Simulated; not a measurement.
Task: The mean radii <r> (bohr) of the occupied orbitals of an atom or ion are listed with their occupations. Method: scalar-relativistic Kohn-Sham, r2SCAN, spin-unpolarised, spherical densities, finite nucleus; meta-GGA in the generalised Kohn-Sham scheme; Fermi nuclear charge, rms radius of each element as measured or else 0.836 A^(1/3) + 0.57 fm; computed with a radial shooting solver on a logarithmic mesh with Libxc functionals.

orbital  occ.      <r>
1s          2  0.01240
2s          2  0.05198
2p          6  0.04935
3s          2   0.1342
3p          6   0.1400
3d         10   0.1279
4s          2   0.2888
4p          6   0.3136
4d         10   0.3245
4f         14   0.3157
5s          2   0.5915
5p          6   0.6685
5d         10   0.7750
6s          2    1.320
6p          6    1.685
5f         11    1.266

Name the element and its charge.

Result: Z = 98, californium, charge +1: Cf+ in [Rn] 5f11. The 1s radius gives Z: for a bare nucleus <r> = (2 gamma + 1)/(2Z) with gamma = sqrt(1 - (Z/c)^2), 0.01223 bohr for Z = 98, and screening makes it slightly larger (0.01240 here). The occupations add up to 97, and the charge is Z minus that.

Timing: the run behind this took 0.24 s of wall time on one thread of Arm Neoverse N1. The host was shared, so the time is rough.
